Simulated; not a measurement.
Question: Coherent X-ray form factor from a spherical all-electron density. Calculated with a radial shooting solver on a logarithmic mesh with Libxc functionals: Dirac Kohn-Sham, LDA (Slater exchange, Perdew-Wang correlation), spin-unpolarised, spherical densities, finite nucleus; Fermi nuclear charge, rms radius of each element as measured or else 0.836 A^(1/3) + 0.57 fm.

sin(theta)/lambda (1/angstrom),f0 (electrons)
0.05,90.073
0.1,87.478
0.15,83.685
0.2,79.267
0.25,74.722
0.3,70.374
0.4,62.774
0.5,56.561
0.6,51.339
0.8,42.899
1,36.445
1.25,30.221
1.5,25.265
2,18.344

The species is in the configuration that NIST lists as its ground one. Which atom or ion scatters so?

Answer: The plutonium ion Pu3+, [Rn] 5f5. Extrapolating in s^2 from the first two rows gives f0(0) = 90.9, near the electron count 91; among species with that count, the fall with angle is slower the higher Z, and the table is that of Z = 94; from so few rows the species is fixed only to a neighbour or two.

The run behind this needed 0.25 s of wall time on one thread (processor not recorded).
